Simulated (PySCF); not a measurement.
The vertical singlet excitations below were computed for one of the candidates. The calculation used TDDFT PBE0/def2-SVPD, vertical, gas phase, core orbitals frozen in the response (PySCF). Geometries: GFN2-xTB, one conformer each.

```tsv
state	E (eV)	f	main configurations (H = HOMO, L = LUMO)
S1	5.22	0.0026	H→L (83%), H→L+1 (11%)
S2	5.53	0.0054	H→L+1 (88%), H→L (9%)
S3	6.11	0.017	H→L+2 (99%)
S4	6.17	0.0014	H→L+3 (84%)
S5	6.58	0.0002	H→L+4 (78%), H→L+3 (10%)
S6	6.84	0.012	H-1→L (81%), H→L+7 (12%)
S7	6.87	0.0070	H→L+5 (84%), H→L+8 (8%)
S8	7.07	0.040	H-1→L+1 (56%), H→L+7 (31%), H-1→L (10%)
```

Triplets computed (Tamm–Dancoff): 4.92, 5.13, 5.87 eV.

Question: Which candidate is it? All have the formula C2H7NSSi2.
A. `C#C[Si@@H](S)N[SiH3]`
B. `C#C[SiH2]S[SiH2]N`
C. `N#C[SiH2]SC[SiH3]`
D. `S(C[SiH2]C#N)[SiH3]`

Answer: D. Its S1 lies at 5.22 eV; the nearest of the others has S1 at 4.97 eV. S1 is HOMO→LUMO (83%), HOMO→LUMO+1 (11%). Löwdin shares by element: HOMO sulfur 71%, carbon 10% or more, silicon 9% or more; LUMO silicon 22% or more, carbon 18% or more, nitrogen 18%, sulfur 13% (atoms not listed hold the other 29%). At the same level the other candidates give, for their lowest levels:
- `C#C[Si@@H](S)N[SiH3]`: 5.64 eV (f 0.007); 5.86 eV (f 0.007); 6.02 eV (f 0.014); 6.10 eV (f 0.002); 6.22 eV (f 0.026); T1 4.90 eV; HOMO -7.49, LUMO -0.66 eV
- `N#C[SiH2]SC[SiH3]`: 4.97 eV (f 0.009); 5.41 eV (f 0.006); 5.96 eV (f 0.005); 6.44 eV (f 0.001); 6.47 eV (f 0.020); T1 4.66 eV; HOMO -7.31, LUMO -1.09 eV
- `C#C[SiH2]S[SiH2]N`: 5.48 eV (f 0.018); 5.72 eV (f 0.000); 5.96 eV (f 0.000); 6.05 eV (f 0.004); 6.14 eV (f 0.008); T1 4.85 eV; HOMO -7.27, LUMO -0.58 eV

Conformer computed: `[N:1]#[C:2][SiH2:3][CH2:4][S:5][SiH3:6]`: C2–Si3–C4–S5 180°, Si3–C4–S5–Si6 180°.

Timing: 4 timed runs behind this (TDDFT PBE0/def2-SVPD; inputs of 13 atoms) needed 78 to 96 s of wall time each, on one thread of Intel Xeon at 2.5 GHz. The hosts were shared with other jobs.
